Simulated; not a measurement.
Born–Oppenheimer molecular dynamics of C3H10SSi (15 atoms, charge 0, multiplicity 1). It starts at the highest image of a converged band. Of that band: Neighbouring images differ by up to 2.1 eV, so the band resolves the path poorly. A vibrational analysis at the climbing image gives one clearly imaginary mode, 1041i cm⁻¹: a first-order saddle point.

Method: RKS revPBE-D4/def2-SVP.

| Quantity | Value |
| --- | --- |
| ensemble | NVE (velocity Verlet) |
| time step | 0.5 fs |
| steps asked | 196 |
| starting velocities drawn for | 100 K |
| seed | 4423 |

First frame:

```xyz
15
Properties=species:S:1:pos:R:3
C -1.518 0.796 1.747
S 0.281 0.378 1.402
C 0.354 -0.249 -0.295
C -0.305 -1.587 -0.510
Si 1.685 0.455 -1.358
H -1.548 1.517 2.588
H -2.041 -0.135 2.036
H -1.969 1.224 0.830
H 0.231 1.345 0.350
H -0.056 -1.989 -1.515
H 0.023 -2.343 0.247
H -1.418 -1.547 -0.458
H 2.023 1.826 -0.813
H 2.984 -0.334 -1.419
H 1.252 0.595 -2.801
```

Task: How far do the bonds stretch over the last three quarters of this one trajectory? (Pairs bonded in most of those frames.)

Result: 
```
   bond  mean (Å)  spread (Å)  shortest  longest
  C1–S2     1.980       0.049      1.91     2.05
  C1–H6     1.109       0.002      1.11     1.11
  C1–H7     1.109       0.008      1.10     1.13
  C1–H8     1.107       0.007      1.10     1.12
  S2–C3     1.705       0.028      1.66     1.78
  S2–H9     1.383       0.027      1.33     1.43
  C3–C4     1.524       0.039      1.45     1.60
 C3–Si5     1.859       0.052      1.76     1.94
 C4–H10     1.111       0.003      1.11     1.12
 C4–H11     1.119       0.008      1.10     1.13
 C4–H12     1.117       0.006      1.11     1.13
Si5–H13     1.516       0.010      1.50     1.53
Si5–H14     1.514       0.004      1.51     1.52
Si5–H15     1.519       0.022      1.49     1.55
```

Mean temperature of the second half: 372 K. The conserved energy stayed within 0.034 meV per atom of its start (net change 0.0075 meV per atom), so the integration is sound. The system heated up, since it started high on the potential surface and ran downhill. A run of 0.098 ps of so small a system gives no equilibrium averages. The orbitals stay closed-shell, which can raise the energy where a bond breaks towards radicals; this wasn't checked here.

Time of the run: 9.7 min on 2 threads of Arm Neoverse V1 (shared host), peak memory 0.17 GiB.
